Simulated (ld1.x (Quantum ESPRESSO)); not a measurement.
# Debugging a pseudopotential input (Pu, ld1.x (Quantum ESPRESSO) 7.5)

Command:

```bash
ld1.x < Pu.in > Pu.out
```

Input:

```
&input
   title='Pu', zed=94., rel=1, dft='noxc', iswitch=3,
   config='[Rn] 5f6 6d0 7s2 7p0',
   nld=4, rlderiv=4.75, eminld=-6.0, emaxld=5.0, deld=0.02
 /
 &inputp
   pseudotype=3, tm=.true., lloc=-1, rcloc=1.45,
   nlcc=.true., rcore=1.30,
   file_pseudopw='Pu.UPF', file_wfcaegen='ae.wfc', file_wfcncgen='nc.wfc', file_beta='beta', file_chi='chi', file_wfcusgen='us.wfc'
 /
8
6S  1  0   2.00   0.00  1.80  2.10  0.0
7S  2  0   2.00   0.00  1.80  2.10  0.0
6P  2  1   6.00   0.00  2.40  3.15  0.0
7P  3  1   0.00   0.00  2.40  3.15  0.0
6D  3  2   0.00   0.00  3.90  4.40  0.0
6D  3  2   0.00   0.55  3.90  4.40  0.0
5F  4  3   6.00   0.00  1.40  1.70  0.0
5F  4  3   0.00   0.30  1.40  1.70  0.0
 &test
   configts(1)='5f6 6s2 6p6 6d0 7s2 7p0'
 /
```

Output:

```
Program LD1 v.7.5

 %%%%%%%%%%%%%%%%%%%%%%%%%%%%%%%%%%%%%%%%%%%%%%%%%%%%%%%%%%%%%%%%%%%%%%%%%%%%%%
     Error in routine set_dft_from_name (1):
     NOXC: unrecognized dft
 %%%%%%%%%%%%%%%%%%%%%%%%%%%%%%%%%%%%%%%%%%%%%%%%%%%%%%%%%%%%%%%%%%%%%%%%%%%%%%

     stopping ...
```

This input was made by a single change from one that runs to its end. What was changed?

The change: functional typed as noxc. The program refuses the input: "set_dft_from_name: NOXC: unrecognized dft".
